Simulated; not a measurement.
Kinetic energies: the exact non-interacting value of the Kohn-Sham orbitals and orbital-free approximations, in hartree. Species: Rf3+ [Rn] 5f14 7s1; Rn [Rn]; Cr [Ar] 3d5 4s1. Method: non-relativistic Kohn-Sham, PBE, spin-polarised, spherical densities, point nucleus; computed with a radial shooting solver on a logarithmic mesh with Libxc functionals. Every spin shell is full or empty, so the densities are truly spherical. Functionals are evaluated on that one density, not self-consistently.

| functional | Rf3+ | Rn | Cr |
|---|---|---|---|
| exact | 34334.0 | 21865.8 | 1043.36 |
| Thomas-Fermi | 32882 | 20883 | 973.42 |
| von Weizsacker | 11124 | 7553.2 | 557.37 |
| TF + vW/9 | 34118 | 21722 | 1035.4 |
| TF + vW/5 | 35107 | 22394 | 1084.9 |
| LC94 | 34349 | 21874 | 1043.2 |
| APBEK | 34353 | 21879 | 1044.3 |
| revAPBEK | 34394 | 21908 | 1047.2 |
| Perdew 92 | 34120 | 21724 | 1035.5 |
| Thakkar | 34046 | 21694 | 1039.4 |
| Pearson | 34075 | 21691 | 1029.2 |
| LKT | 39288 | 25254 | 1313.1 |
| PG1 | 38187 | 24505 | 1258.7 |
| DePristo-Kress | 34267 | 21825 | 1042.5 |
| Ernzerhof | 34181 | 21766 | 1040.2 |

Timing: 3 timed runs behind this took 0.43 to 0.74 s of wall time each, on one thread (processor not recorded).
